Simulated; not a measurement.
Problem. These are the eigenvalues of the occupied orbitals of an atom or ion with whole-number occupations (hartree). Calculated with a radial shooting solver on a logarithmic mesh with Libxc functionals: Dirac Kohn-Sham, PBEsol, spin-unpolarised, spherical densities, point nucleus.

| orbital | eigenvalue |
|---|---|
| 1s1/2 | -4977.973 |
| 2s1/2 | -954.0246 |
| 2p1/2 | -921.3916 |
| 2p3/2 | -727.7035 |
| 3s1/2 | -246.8343 |
| 3p1/2 | -232.0840 |
| 3p3/2 | -186.7122 |
| 3d3/2 | -164.1158 |
| 3d5/2 | -155.2776 |
| 4s1/2 | -66.38062 |
| 4p1/2 | -59.63204 |
| 4p3/2 | -47.42423 |
| 4d3/2 | -36.92464 |
| 4d5/2 | -34.73736 |
| 4f5/2 | -20.90168 |
| 4f7/2 | -20.30210 |
| 5s1/2 | -16.44056 |
| 5p1/2 | -13.69951 |
| 5p3/2 | -10.58356 |
| 5d3/2 | -6.60735 |
| 5d5/2 | -6.14236 |
| 6s1/2 | -3.65760 |
| 6p1/2 | -2.81707 |
| 6p3/2 | -2.27066 |
| 5f5/2 | -1.81299 |
| 5f7/2 | -1.74530 |

Which element is it, and in what charge state? The configuration may be excited. Open shells, if any, fill j = l - 1/2 first.

Solution. Z = 98, californium, charge +4: Cf4+ in [Rn] 5f8. The list shows which subshells hold electrons but not how many an open one holds; the 1s level, -4978 hartree, gives Z - s = 99.8 by -(Z - s)^2/2, which with screening and relativity narrows Z to a few neighbours, and the depths of the outer levels then fix element, charge and occupations together.

The run behind this took 0.21 s on one thread of Arm Neoverse V2. The host was shared, so the time is rough.
